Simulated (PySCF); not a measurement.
# How methods differ on the ionisation energy of Am⁸⁷⁺

Am⁸⁷⁺ [He] 2s2 2p4 (3P) → Am⁸⁸⁺ [He] 2s2 2p3 (4S), as a difference of total energies. All numbers are calculated (PySCF 2.14, the spin-free X2C one-electron Hamiltonian (Gaussian nucleus), in an even-tempered Gaussian basis (18 s from 75 bohr⁻², ratio 2.2; 13 p from 97 bohr⁻², ratio 2.2; 5 d from 370 bohr⁻², ratio 2.4; 5 f from 560 bohr⁻², ratio 2.4; 4 g from 840 bohr⁻², ratio 2.4)). Correlated levels: nothing frozen; virtual orbitals above 40 to 60 times the deepest correlated orbital energy dropped. The calculations carry no spin-orbit coupling.

```
                 method  ionisation energy (eV)
                    UHF                 29343.8
                    LDA                 29330.7
                    PBE                 29348.0
                   PBE0                 29347.4
                 r2SCAN                 29352.6
                r2SCANh                 29351.9
                 B2PLYP                 29347.9
    MP2 (all electrons)                 29345.8
SCS-MP2 (all electrons)                 29345.9
```

Spin-orbit coupling is strong in these open shells (close to jj coupling). The scalar numbers leave it out and a first-order estimate fails, so it can dominate the gap to the real levels.

For this ion Breit and QED terms and the two-electron picture change, all absent here, outweigh the differences among the correlated methods.

For comparison: 28040 ± 250 eV (theoretical estimate listed by NIST; NIST Atomic Spectra Database, ionization energies).
